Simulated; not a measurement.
A nudged elastic band was laid between two geometries of AsH3 + H6Si2 (12 atoms, charge 0, multiplicity 1).

All numbers below come from RKS PBE0-D4/def2-SVP.

```
movable images  : 5
climbing image  : yes
spring          : 5.0 eV/Å²
optimiser       : quadratic models (default)
start path      : through a guess of the saddle point
force threshold : 0.05 eV/Å
iteration limit : 60
end points      : relaxed
```

Image 0:

```xyz
12
Properties=species:S:1:pos:R:3
Si -1.069 -0.977 -0.679
Si 0.368 -1.262 1.157
H -0.327 -1.212 -1.956
H -2.190 -1.964 -0.589
H -1.649 0.400 -0.702
H 0.531 1.999 0.766
As 1.205 2.644 -0.440
H 1.712 -0.665 0.890
H -0.213 -0.613 2.373
H 0.546 -2.721 1.433
H -0.136 3.045 -1.044
H 1.220 1.326 -1.208
```

Image 6:

```xyz
12
Properties=species:S:1:pos:R:3
Si -1.271 0.205 -1.198
Si 1.061 -1.250 1.819
H -0.406 -0.707 -2.005
H -1.465 -0.388 0.161
H -2.608 0.324 -1.854
H 1.336 0.105 1.253
As -0.381 2.389 -0.946
H 2.225 -1.682 2.649
H -0.166 -1.192 2.668
H 0.855 -2.219 0.703
H -0.223 2.549 -2.457
H 1.044 1.865 -0.792
```

Problem. What changes between the two ends?

Solution. Bonds broken: Si1–Si2, H6–As7. Bonds formed: Si1–As7, Si2–H6. AsH3 + H6Si2 becomes AsH5Si + H4Si.

Problem. What energy profile does the band end with?

Solution. It converged. The highest image is number 3 of 0 to 6, 2.70 eV above the first end and 2.91 eV above the last; the last end lies 0.21 eV below the first. Neighbouring images differ by up to 2.7 eV, so the band resolves the path poorly. A vibrational analysis at the climbing image gives one clearly imaginary mode, 1275i cm⁻¹: a first-order saddle point. The orbitals stay closed-shell, which can raise the energy where a bond breaks towards radicals; this wasn't checked here.

```
image  path coordinate (Å)  energy (eV)  Si1–Si2 (Å)  H6–As7 (Å)  Si1–As7 (Å)
    0                 0.00         0.00         2.35        1.53         4.28
    1                 1.35         0.02         2.35        1.52         4.36
    2                 2.70         0.36         2.37        1.54         3.62
    3                 4.05         2.70         2.67        2.03         2.90
    4                 5.83        -0.02         3.60        2.60         2.39
    5                 7.59        -0.18         3.95        3.19         2.38
    6                 9.35        -0.21         4.08        3.61         2.37
```

Problem. What is the geometry of the highest image?

Solution. 
```xyz
12
Properties=species:S:1:pos:R:3
Si -0.749 -0.304 -0.749
Si 0.535 -1.101 1.452
H 0.142 -1.104 -1.634
H -1.755 -1.168 -0.026
H -1.643 0.609 -1.539
H 0.385 0.340 0.236
As 0.889 2.091 -0.662
H 1.993 -0.838 1.671
H -0.256 -0.599 2.617
H 0.280 -2.561 1.250
H -0.465 2.765 -0.467
H 0.644 1.869 -2.150
```

Time of the run: 7 min on 2 threads of Arm Neoverse V1 (shared host), peak memory 0.28 GiB.
